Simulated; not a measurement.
Q: Charge is removed step by step from the 6s down level of Tl, starting from [Xe] 4f14 5d10 6s(up 1, down 1) 6p1. Code: a radial shooting solver on a logarithmic mesh with Libxc functionals. Model: scalar-relativistic Kohn-Sham, r2SCAN, spin-polarised, spherical densities, finite nucleus; open shells are filled with parallel spins first (spin-orbit coupling, left out, can overturn this in heavy ions); meta-GGA in the generalised Kohn-Sham scheme; Fermi nuclear charge, rms radius 5.4759 fm. At the starting occupation the eigenvalue is -9.433 eV. Estimate the energy to remove one whole electron from this level, the eigenvalue at the end, and how far E(n) bends from a straight line.

A: Delta-SCF 12.685 eV; final eigenvalue -16.093 eV; the deviation from the straight line is -0.837 eV at 0.5 electron removed, the largest on the grid computed. Slater's transition state (half an electron removed) gives 12.661 eV. Integrating minus the eigenvalue over the occupation (Janak's theorem) gives 12.690 eV. In this scalar-relativistic scheme the density is built from large components alone, so the theorem holds only approximately. The mean slope of the eigenvalue, de/dn, is 6.66 eV per electron.

Run times: 5 timed runs behind this took 0.33 to 0.35 s of wall time each (median 0.34 s), on one thread (processor not recorded).
